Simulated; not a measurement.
Mulliken charges of `FC1=[CH][SnH2][CH2]1` from r2SCAN/def2-TZVPP (PBE0-D4/def2-TZVP geometry).

| atom | x (Å) | y (Å) | z (Å) | charge (e) |
| --- | --- | --- | --- | --- |
| F1 | 1.316 | 0.580 | 1.994 | -0.196 |
| C2 | 0.532 | 0.187 | 0.979 | 0.333 |
| C3 | -0.493 | -0.661 | 1.090 | -0.479 |
| Sn4 | -0.882 | -0.490 | -0.988 | 0.773 |
| C5 | 0.816 | 0.733 | -0.385 | -0.429 |
| H6 | -0.829 | -1.143 | 1.998 | 0.054 |
| H7 | -2.300 | 0.321 | -1.474 | -0.115 |
| H8 | -0.565 | -1.841 | -1.977 | -0.115 |
| H9 | 1.793 | 0.448 | -0.777 | 0.087 |
| H10 | 0.696 | 1.815 | -0.458 | 0.087 |

Q: By hand: the dipole of these point charges (1 e Å = 4.8032 D).

A: Σ q r = (-0.375, -0.118, -0.788) e Å, of length 0.881 e Å = 4.23 D.

Q: How does the dipole of the full density compare? (Best estimate.)

A: The calculation gave: (-0.126, -0.033, -0.295) e Å, 1.55 D; the point charges give 2.73 times that, at 3° from its direction.

Point charges leave out the atoms' own dipoles, such as those of lone pairs, and Mulliken's split depends on the basis, so the two needn't agree.

Wall-clock times of runs on this molecule (10 atoms): PBE0-D4/def2-TZVPP single point, 2.7 s; PBE0-D4/def2-TZVP relaxation, 20 s. They ran on 4 threads of Arm Neoverse V2. The hosts were shared with other jobs. The program was a development build.
